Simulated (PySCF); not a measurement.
Spectrum to structure. The calculation used TDDFT wB97X-D/def2-SVPD, vertical, gas phase, core orbitals frozen in the response in PySCF 2.14.0, density-fitted response routines. Geometries: GFN2-xTB, one conformer each.

```csv
state,ν̃ (cm⁻¹),f,"main configurations (H = HOMO, L = LUMO)"
S1,47880,0.012,"H→L+1 (61%), H→L (23%)"
S2,51890,0.079,"H→L (65%), H→L+1 (16%)"
S3,52750,0.142,H-1→L (75%)
S4,53190,0.065,"H→L+2 (32%), H-1→L+3 (32%), H→L+3 (18%)"
S5,53580,0.062,"H→L+2 (56%), H-1→L+3 (14%)"
S6,55000,0.271,H-1→L+1 (74%)
S7,56970,0.103,H-1→L+2 (56%)
S8,57490,0.090,"H→L+4 (27%), H-1→L+2 (21%), H→L+5 (14%)"
```

Triplets computed (Tamm–Dancoff): 5.26, 5.48, 5.72 eV.

**Question.** Which candidate is it?
A. `CCc1[nH]ncp1`
B. `CC1=PC=NN1C`
C. `P[SiH2]PC1CCC1`

**Answer.** C. Its S1, at 5.94 eV, is the highest among the candidates; the nearest of the others has S1 at 5.68 eV. S1 is HOMO→LUMO+1 (61%), HOMO→LUMO (23%). Löwdin shares by element: HOMO phosphorus 60%, silicon 13%, carbon 8% or more (atoms not listed hold the other 19%); LUMO phosphorus 36%, silicon 28%, hydrogen 10% or more (atoms not listed hold the other 27%). At the same level the other candidates give, for their lowest levels:
- `CCc1[nH]ncp1`: 5.68 eV (f 0.151); 5.91 eV (f 0.010); 6.04 eV (f 0.012); 6.26 eV (f 0.001); 6.37 eV (f 0.000); T1 3.89 eV; HOMO -8.54, LUMO 1.25 eV
- `Cc1pcnn1C`: 5.68 eV (f 0.162); 5.93 eV (f 0.010); 6.00 eV (f 0.008); 6.17 eV (f 0.000); 6.35 eV (f 0.000); T1 3.94 eV; HOMO -8.40, LUMO 1.41 eV

Conformer computed: `[PH2:1][SiH2:2][PH:3][CH:4]1[CH2:5][CH2:6][CH2:7]1`: P1–Si2–P3–C4 174°, Si2–P3–C4–C5 -58°, H–P1–Si2–P3 42°, H–P1–Si2–P3 -50°.

Timing: 3 timed runs behind this (TDDFT wB97X-D/def2-SVPD; inputs of 14 to 19 atoms) took 41 s to 1.8 min of wall time each, on one thread of Arm Neoverse V1 (where recorded). Some hosts were shared with other jobs, which can slow a run.
